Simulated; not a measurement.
The numbers below are computed, except where a source is named.
Rf+, configuration [Hg] 5f14 6p5 6d1 7s2 6f1 (not the ground configuration). Level of theory: Dirac Kohn-Sham, PBE, spin-unpolarised, spherical densities, finite nucleus; open shells fill j = l - 1/2 first; Fermi nuclear charge, rms radius 5.95 fm (estimated from 0.836 A^(1/3) + 0.57 fm) (a radial shooting solver on a logarithmic mesh with Libxc functionals).

Normalised radial functions P(r) = r R(r) (large component), r in bohr:

r            6p1/2    5f5/2    6d5/2
0.0009641   0.0237   0.0000   0.0000
0.001371    0.0316   0.0000   0.0000
0.001934    0.0422   0.0000   0.0001
0.002728    0.0568   0.0000   0.0001
0.003848    0.0769   0.0000   0.0004
0.005428    0.1038   0.0000   0.0009
0.007656    0.1381   0.0002   0.0023
0.01089     0.1774   0.0005   0.0057
0.01536     0.2087   0.0017   0.0134
0.02166     0.2084   0.0053   0.0294
0.03055     0.1408   0.0157   0.0589
0.0431     -0.0175   0.0440   0.1037
0.06079    -0.2168   0.1112   0.1493
0.08644    -0.2831   0.2487   0.1498
0.1219     -0.0350   0.4487   0.0463
0.172       0.3459   0.6104  -0.1368
0.2426      0.2839   0.5105  -0.2139
0.3422     -0.3249  -0.0061  -0.0095
0.4827     -0.5427  -0.7220   0.2897
0.6864      0.2221  -1.1298   0.2461
0.9682      0.9897  -0.9945  -0.1864
1.366       0.9525  -0.6037  -0.6144
1.927       0.4635  -0.2624  -0.7382
2.718       0.1180  -0.0785  -0.5647
3.864       0.0128  -0.0135  -0.2741
5.451       0.0005  -0.0012  -0.0787
7.689       0.0000  0.0000  -0.0117
10.85       0.0000  0.0000  -0.0007
15.3        0.0000  0.0000  0.0000
21.58       0.0000  0.0000  0.0000

6p1/2: eigenvalue -66.319 eV, 4 radial nodes at r = 0.0418, 0.126, 0.289, 0.635 bohr, <r> = 1.25 bohr, 90 % of the charge inside 1.79 bohr. 5f5/2: eigenvalue -36.062 eV, 1 radial node at r = 0.341 bohr, <r> = 0.919 bohr, 90 % of the charge inside 1.44 bohr. 6d5/2 (empty): eigenvalue -14.841 eV, 3 radial nodes at r = 0.134, 0.346, 0.851 bohr, <r> = 2.25 bohr, 90 % of the charge inside 3.39 bohr.

The calculation behind this took 0.31 s (wall time) on one thread (processor not recorded).
